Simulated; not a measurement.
PBE against PBE0 for OTi. Each level is taken at its own relaxed geometries (where no basis is named, def2-TZVP; DFT functionals carry a dispersion term only where D3 is named; B3LYP without a tag has the VWN-RPA local term).

The structure compared is the lowest at PBE0 among those that both levels reach and that pass the checks made (modes over 15 cm⁻¹, clear bonding, no singlet with degenerate open orbitals and, where defined, T1 under 0.022 for singlets or 0.03 for open shells and <S²> within 0.1 of the pure value). Its geometry at PBE0:

```xyz
2

Ti     0.0400    -0.0457    -0.7974
O     -0.0400     0.0457     0.7974
```
Charge 0, spin multiplicity 3.

```json
[
 {"quantity": "quintet above triplet (kcal/mol)", "B3LYP/6-31G*": "76.6", "LDA/6-31G*": "-", "PBE": "[?]", "r2SCAN": "73.4", "B3LYP (VWN5)": "70.8", "PBE0": "69.0"},
 {"quantity": "mean O–Ti bond of the triplet (Å)", "B3LYP/6-31G*": "1.601", "LDA/6-31G*": "1.589", "PBE": "[?]", "r2SCAN": "1.612", "B3LYP (VWN5)": "1.613", "PBE0": "1.599"},
 {"quantity": "highest mode of the triplet (cm⁻¹)", "B3LYP/6-31G*": "1095", "LDA/6-31G*": "1106", "PBE": "[?]", "r2SCAN": "1046", "B3LYP (VWN5)": "1049", "PBE0": "1075"}
]
```

Question: Estimate the withheld PBE values from the levels shown.

Answer: 
- quintet above triplet (kcal/mol), PBE: 83.1
- mean O–Ti bond of the triplet (Å), PBE: 1.617
- highest mode of the triplet (cm⁻¹), PBE: 1023

PBE − PBE0: quintet above triplet (kcal/mol) +14.1; mean O–Ti bond of the triplet (Å) +0.018; highest mode of the triplet (cm⁻¹) -52.

A dash: that level gave no like point that passes the checks.

Energy differences are electronic, without zero-point terms. Open shells are unrestricted. Multiplicity 1 is left out (<S²> = 1.002 at PBE0). The multiplicity alone is fixed; the levels may sit in different spatial states. CCSD(T) was run as well and its T1 diagnostic is 0.037 or more at all its ends: a warning sign that the checks above can't see in DFT.

PBE0 is itself an approximate functional, so these are differences between two approximations. Differences are taken before rounding.
Like structures have the same bonds, angles within 12° and torsions within 30°; open shells and d-metal species must also agree within 0.045 Å and 12 % in the top mode, and such a diatomic may not be both longer by over 0.015 Å and stiffer by over 3 % at one level, to screen out the grossest mismatches of electronic state.
Bonds are judged by distance (1.2 times the sum of covalent radii, 1.32 for bridging hydrogen, 1.5 where pieces are held stiffly; atoms across a flat four-ring of two O, N, S or halogen bridges, and doubly bridged s-block atoms, are not joined).
